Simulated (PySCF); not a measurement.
Compound: C7H14O2P (charge -1).
Atom-mapped SMILES: `[CH3:1][CH:2]([CH3:3])[P@@:4](=[O:5])([O-:6])[CH:7]1[CH2:8][CH2:9][CH2:10]1`

Structure used (GFN2-xTB), in Å, numbered top down from 1:
```xyz
24
C7H14O2P angstrom
C      2.7099    1.3058    0.1980
C      1.6037    0.3060    0.4798
C      2.1137   -1.1203    0.3997
P      0.3094    0.6548   -0.8470
O     -0.2183    2.0353   -0.6563
O      0.8522    0.2674   -2.1802
C     -1.0141   -0.5725   -0.3452
C     -1.7430   -0.2584    0.9650
C     -3.0782   -0.2460    0.2111
C     -2.3128   -0.3097   -1.1161
H      3.5277    1.2402    0.9223
H      3.1019    1.1232   -0.8018
H      2.2949    2.3119    0.2137
H      1.1744    0.5043    1.4680
H      3.0329   -1.2473    0.9789
H      1.3716   -1.8226    0.7760
H      2.3174   -1.3588   -0.6425
H     -0.6646   -1.6015   -0.4302
H     -1.6496   -0.9926    1.7690
H     -1.4638    0.7263    1.3370
H     -3.6828   -1.1369    0.3972
H     -3.7006    0.6370    0.3610
H     -2.6330   -1.0772   -1.8220
H     -2.2608    0.6515   -1.6279
```

Probes without a nucleus sit at each ring's centroid and 1 Å off its mean plane on both sides; NICS is minus the shielding there, NICSzz its component along the normal. Level: GIAO PBE0/pcSseg-1 (PySCF, non-relativistic, gas phase) on the GFN2-xTB geometry, one conformer.

Ring bond lengths (Å), with Mayer bond orders in brackets: C7–C8 1.532 (0.99), C8–C9 1.533 (1.06), C9–C10 1.533 (1.05), C10–C7 1.533 (1.01).

Question: Give the NICS values of each ring in ppm.

Answer: 
```tsv
ring	type	NICS(0)	NICS(1), two faces	NICS(1)zz, two faces	rms pucker (Å)	centre to ring atoms, mean (Å)
C7–C8–C9–C10	4-membered carbocycle; formal bonds all single	0.9	0.5 / -0.6	5.2 / 4.6	0.06	1.08
```

Question: What can be read from them?

Answer: 
- C7–C8–C9–C10: mean NICS(1)zz 4.9 ppm, deshielded. C7, C8, C9, C10 have four or more neighbours, and the NICS criterion for π rings isn't applied.

Question: What are the shieldings of the ring atoms and their hydrogens in the same run (means over atoms taken as equivalent)?

Answer: 
```tsv
atoms	environment	σ isotropic (ppm)	principal values of the symmetric part, first atom (ppm)
C7	sp3 carbon bound to phosphorus	153.9	133.9, 158.2, 169.6
C8	four-membered-ring carbon	163.8	151.5, 158.3, 181.8
C9	four-membered-ring carbon	166.1	155.3, 164.2, 178.7
C10	four-membered-ring carbon	167.1	151.3, 165.6, 184.2
H18	methine hydrogen	29.46	25.9, 29.9, 32.6
H19	methylene hydrogen	30.30	26.3, 28.8, 35.8
H20	methylene hydrogen	29.37	26.3, 30.0, 31.8
H21	methylene hydrogen	29.99	26.9, 27.5, 35.6
H22	methylene hydrogen	30.04	26.3, 27.0, 36.9
H23	methylene hydrogen	30.15	26.2, 27.7, 36.6
H24	methylene hydrogen	28.74	24.9, 29.7, 31.6
```

Run time: the PBE0/pcSseg-1 NMR shielding run behind this (24 atoms in its input) needed 3.1 min of wall time on one thread (processor not recorded).
